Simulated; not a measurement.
Bk V, configuration [Xe] 4f14 5d10 5f7.5 6s1.5 6p6 (fractional occupations, a model configuration). All-electron calculation, Dirac Kohn-Sham, PBE, spin-unpolarised, spherical densities, finite nucleus; open shells are shared between the two j in proportion to 2j + 1; Fermi nuclear charge, rms radius 5.82 fm (estimated from 0.836 A^(1/3) + 0.57 fm). Program: a radial shooting solver on a logarithmic mesh with Libxc functionals.

Normalised radial functions P(r) = r R(r) (large component), r in bohr:

r	6s1/2	5f5/2	6d3/2
0.002728	0.1329	0.0000	0.0003
0.003697	0.1432	0.0000	0.0006
0.00501	0.1446	0.0000	0.0012
0.006736	0.1313	0.0001	0.0024
0.009129	0.0958	0.0002	0.0049
0.01237	0.0327	0.0005	0.0099
0.01677	-0.0558	0.0014	0.0194
0.02272	-0.1515	0.0037	0.0367
0.03055	-0.2117	0.0097	0.0647
0.04141	-0.1827	0.0248	0.1062
0.05612	-0.0259	0.0589	0.1531
0.07605	0.1990	0.1277	0.1793
0.1031	0.2996	0.2450	0.1403
0.1386	0.0984	0.3957	0.0100
0.1878	-0.2944	0.5210	-0.1712
0.2545	-0.3810	0.4886	-0.2458
0.345	0.1054	0.1896	-0.0763
0.4675	0.5873	-0.3277	0.2409
0.6336	0.2800	-0.8220	0.3786
0.8519	-0.5676	-1.0271	0.1309
1.155	-1.0634	-0.9068	-0.3564
1.565	-0.8424	-0.6093	-0.7266
2.121	-0.3691	-0.3113	-0.7584
2.874	-0.0873	-0.1144	-0.5103
3.864	-0.0104	-0.0280	-0.2194
5.237	-0.0004	-0.0035	-0.0500
7.097	0.0000	-0.0002	-0.0051

6s1/2: eigenvalue -96.616 eV, 5 radial nodes at r = 0.0140, 0.0582, 0.150, 0.328, 0.703 bohr, <r> = 1.30 bohr, 90 % of the charge inside 1.84 bohr. 5f5/2: eigenvalue -47.771 eV, 1 radial node at r = 0.389 bohr, <r> = 1.11 bohr, 90 % of the charge inside 1.73 bohr. 6d3/2 (empty): eigenvalue -35.242 eV, 3 radial nodes at r = 0.141, 0.372, 0.930 bohr, <r> = 2.14 bohr, 90 % of the charge inside 3.12 bohr.

Run time: the calculation behind this needed 0.27 s (wall time) on one thread (processor not recorded).
